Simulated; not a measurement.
The numbers below are computed, except where a source is named.
How relativity changes the ionisation of the astatine ion At+ ([Hg] 6p4) to At2+ ([Hg] 6p3). Spin-unpolarised spherical Kohn-Sham, PBEsol, point nucleus unless stated (finite: rms radius 5.5391 fm), a radial shooting solver on a logarithmic mesh with Libxc functionals. A level marked "c x" has the speed of light scaled by that factor and shares open shells by 2j + 1; other Dirac levels either fill j = l - 1/2 first or share by 2j + 1.

level,E(At+) (hartree),E(At2+) (hartree),IE (eV),HOMO,<r> HOMO (bohr)
non-rel.,-21265.5148,-21264.8300,18.636,6p,2.529
scalar-rel.,-22861.6055,-22860.9162,18.757,6p,2.469
"scalar-rel., finite nucleus",-22853.6263,-22852.9369,18.760,6p,2.469
"Dirac, 2j+1 shares",-22921.2684,-22920.5705,18.990,6p3/2,2.559
"Dirac, low j first",-22921.3508,-22920.7095,17.452,6p3/2,2.573
"Dirac, 2j+1 shares, finite nucleus",-22913.1715,-22912.4735,18.993,6p3/2,2.559
"Dirac, c x 1.25",-22238.9090,-22238.2176,18.814,6p3/2,2.545
"Dirac, c x 1.5",-21914.1281,-21913.4392,18.745,6p3/2,2.539
"Dirac, c x 3",-21417.5737,-21416.8880,18.659,6p3/2,2.531

NIST Atomic Spectra Database: 17.88 eV (semi-empirical). The relativistic part of the total energy of At+ is -1648 hartree (Dirac, 2j+1 shares, finite nucleus), 7.7 % of the non-relativistic value. Spin polarisation and multiplet splitting of open shells are left out at every level.

Beside tabulated values, note that relativity, absent from the non-relativistic runs, is large for the heavy elements, and spin-unpolarised runs miss the spin-polarisation part of the exchange energy of open shells, and scalar-relativistic runs lack spin-orbit coupling.

Cost: 18 timed runs behind this took 0.14 to 0.25 s of wall time each (median 0.19 s), on one thread (processor not recorded).
